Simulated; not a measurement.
Consider the ligand exchange at the Si–C bond: `[SiH3]C[SiH2][GaH2]` + `[CH3][Ge][OH]` → `[CH3][Ge][O][SiH3]` + `C[SiH2][GaH2]`.

Calculated with an electronic-structure code (gas phase, PBE0-D4/def2-TZVP geometries, no zero-point term in ΔE). CBS: MP2 limit from def2 TZ/QZ plus the TZ coupled-cluster correction, frozen cores. Functionals use def2-TZVPP. B3LYP here is the variant with VWN-RPA as its local correlation; programs differ in this. HSE06 is defined as in plane-wave codes. For Ga, Ge outer-core shells are correlated without core-valence functions, which leaves a few kJ/mol of doubt a bond. Scalar relativity is left out up to krypton. One conformer a species, not always the lowest.

| level | ΔE (kJ/mol) | difference from CCSD(T)/CBS |
| --- | --- | --- |
| PBE-D4 | -68.3 | 17.4 |
| B97M-V | -88.9 | -3.2 |
| PBE0-D4 | -75.0 | 10.7 |
| B3LYP-D4 | -92.4 | -6.7 |
| HSE06-D4 | -75.2 | 10.5 |
| ωB97M-V | -84.6 | 1.1 |
| BLYP | -101.2 | -15.5 |
| r2SCAN0 | -86.3 | -0.6 |
| HSE06 | -80.2 | 5.5 |
| CAM-B3LYP | -102.4 | -16.7 |
| LC-ωPBE | -84.0 | 1.7 |
| HF/def2-SVP | -128.7 | -43.0 |
| MP2/def2-TZVPP | -87.0 | -1.3 |
| MP2/def2-QZVPP | -87.2 | -1.5 |
| SCS-MP2/def2-QZVPP | -97.0 | -11.3 |
| MP2/CBS(def2) | -86.0 | -0.3 |
| CCSD(T)/CBS | -85.7 | 0 |

Largest T1 diagnostic among the species: 0.014.

The D4 term adds +10.3 kJ/mol with B3LYP and +5.4 kJ/mol with PBE0; it sums over pairs of atoms, weighted by their polarisabilities, and B3LYP, whose exchange is more repulsive, gets the larger term. From BLYP to BHLYP (50 % exact exchange), in def2-TZVPP and without D4, ΔE moves by −8.8 kJ/mol.

CCSD(T)/CBS has its own doubt, a few kJ/mol and more with outer-core shells, so smaller differences from it don't rank the levels.

Wall-clock times of runs on species here (7 to 13 atoms): PBE-D4/def2-TZVPP single point (4 runs), 3 to 4.9 s each; B3LYP-D4/def2-TZVPP single point (4 runs), 4.6 to 10 s each; wB97M-V/def2-TZVPP single point (4 runs), 11 to 21 s each; PBE0-D4/def2-TZVP vibrational analysis (4 runs), 2.5 to 7.9 min each. They ran on 2 to 4 threads of Arm Neoverse V1 (where recorded). Some hosts were shared, and the program was a development build.
